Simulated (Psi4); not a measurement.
Vertical ionisation from total energies

System: potassium hydroxide, KOH, singlet, geometry from GFN2-xTB (bent at O here, while the real molecule is linear; such geometries of metal compounds can be far from the true shape). Level: BLYP/pcseg-1 (Psi4). Sums are taken with unrounded values, so a last digit can differ.

Total energies at one geometry, open shells unrestricted:

| state | E (Eh) |
|---|---|
| charge +0, multiplicity 1 | -675.67669 |
| charge +1, multiplicity 2 | -675.39116 |
| charge +0, multiplicity 3 | -675.53783 |

**Question.** Work out the vertical ionisation energy, the singlet-triplet gap.

**Answer.** IP = E(+1) - E(0) = 0.28554 Eh × 27.2114 eV/Eh = 7.77 eV. The triplet lies 0.13886 Eh = 3.78 eV above the singlet. All are values of this method in this basis, for the states on which the SCF converged; none is measured.
